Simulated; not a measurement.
Reactions of `[NH2][Ti]([NH2])([NH2])[OH]`.

Program: an electronic-structure code. Geometries: PBE0-D4/def2-TZVP. ΔE: electronic, gas phase. CBS: MP2 limit from def2 TZ/QZ plus the TZ coupled-cluster correction, frozen cores. This one scheme is used for every species. For Ti outer-core shells are correlated without core-valence functions, which leaves a few kJ/mol of doubt a bond. Scalar relativity is left out up to krypton. Each species was taken in one conformer, which may not be the lowest.

Q: Order these by ΔE at CCSD(T)/CBS, lowest first. (Estimate.)
A. `[NH2][Ti]([NH2])([NH2])[OH]` + `CNC` → `C[N](C)[Ti]([NH2])([NH2])[NH2]` + H₂O
B. `[NH2][Ti]([NH2])([NH2])[OH]` + CH₃OH → `C[O][Ti]([NH2])([NH2])[NH2]` + H₂O
C. `[NH2][Ti]([NH2])([NH2])[OH]` + NH₃ → `[NH2][Ti]([NH2])([NH2])[NH2]` + H₂O
D. `[NH2][Ti]([NH2])([NH2])[OH]` + H–F → `[NH2][Ti]([NH2])([OH])[F]` + NH₃
E. `[NH2][Ti]([NH2])([NH2])[OH]` + H–F → `[NH2][Ti]([NH2])([NH2])[F]` + H₂O

A: D (-104.5 kJ/mol), E (-51.1 kJ/mol), B (-15.0 kJ/mol), A (+40.5 kJ/mol), C (+60.5 kJ/mol).

Largest T1 diagnostic: 0.024, for `[NH2][Ti]([NH2])([NH2])[OH]`.

Wall-clock times of runs on species here: PBE0-D4/def2-TZVP vibrational analysis (10 runs), 0.8 s to 4.3 min each. They ran on 2 to 4 threads of various AMD EPYC, Arm Neoverse and Intel Xeon processors (where recorded), plus one NVIDIA H100 GPU for 2 of the runs. Some shared hosts and GPUs; development build.
